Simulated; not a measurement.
## Reading a saddle point

A first-order saddle point of CH₈BNO, closed shell, PBE0-D4/def2-TZVP, with one imaginary mode of 1072i cm⁻¹:

```json
{"atom": "B1", "x (Å)": "-0.1120", "y (Å)": "1.1628", "z (Å)": "-0.1106"}
{"atom": "N2", "x (Å)": "0.0129", "y (Å)": "-0.1919", "z (Å)": "0.6358"}
{"atom": "C3", "x (Å)": "-0.6610", "y (Å)": "-1.3728", "z (Å)": "0.1234"}
{"atom": "H4", "x (Å)": "-0.3576", "y (Å)": "2.1033", "z (Å)": "0.5958"}
{"atom": "H5", "x (Å)": "-0.7122", "y (Å)": "1.0828", "z (Å)": "-1.1546"}
{"atom": "H6", "x (Å)": "1.2634", "y (Å)": "0.1933", "z (Å)": "0.1227"}
{"atom": "O7", "x (Å)": "1.4901", "y (Å)": "1.1709", "z (Å)": "-0.4194"}
{"atom": "H8", "x (Å)": "-0.0878", "y (Å)": "-0.1197", "z (Å)": "1.6390"}
{"atom": "H9", "x (Å)": "-0.4672", "y (Å)": "-1.4628", "z (Å)": "-0.9470"}
{"atom": "H10", "x (Å)": "-0.2938", "y (Å)": "-2.2790", "z (Å)": "0.6124"}
{"atom": "H11", "x (Å)": "-1.7469", "y (Å)": "-1.3238", "z (Å)": "0.2568"}
{"atom": "H12", "x (Å)": "1.6722", "y (Å)": "1.0370", "z (Å)": "-1.3540"}
```

Program: an electronic-structure code. Basis: def2-TZVPP and def2-QZVPP. Cores are frozen in the correlated methods. Extrapolation: Hartree–Fock as exp(−7.88 √X), correlation as X^−2.97.

(1) Which contacts change along the imaginary mode, and what lies on either side? (Judge from chemistry; the calculation decides.)

(2) Which side is lower, and how far does the saddle lie above each? (An estimate is asked for; the value comes from the calculation.)

The T1 diagnostic stays at or below 0.012.

Answers

(1) By the calculation: The step is CH₆BN ([BH2][NH][CH3]) + H₂O → CH₅N ([CH3][NH2]) + BH₃O ([BH2][OH]) (still joined by a long B–N bond), with the molecules in contact on both sides. Shortening one way: B1–O7, N2–H6; lengthening the same way: B1–N2, H6–O7.
| pair | one side (Å) | saddle (Å) | other side (Å) |
| --- | --- | --- | --- |
| B1–O7 | 3.68 | 1.63 | 1.44 |
| N2–H6 | 2.23 | 1.41 | 1.02 |
| B1–N2 | 1.39 | 1.55 | 1.66 |
| H6–O7 | 0.96 | 1.14 | 2.61 |

(2) Computed: The side with B1–O7, N2–H6 short is lower by 0.422 eV; the saddle lies 1.214 eV above it and 0.791 eV above the other (CCSD(T) at an estimated basis limit (MP2 extrapolated from triple and quadruple zeta, plus CCSD(T) − MP2 in triple zeta); electronic energies).

The step is the kind of ligand exchange by which a precursor binds to a hydroxyl group, or is hydrolysed, in atomic layer deposition of oxides.

Labels in which every atom is bracketed show which atoms are joined, not bond orders.

For scale, one of the runs: CCSD(T)/def2-TZVPP, 236 basis functions, launched by `dft run in.yaml --threads 4 --pin off --events-out ev --progress --plain --max-ram 9574MiB`. Time: 110 s of wall clock on 4 CPU threads of an Intel Xeon; the host was shared. Peak host memory: 4.6 GiB.
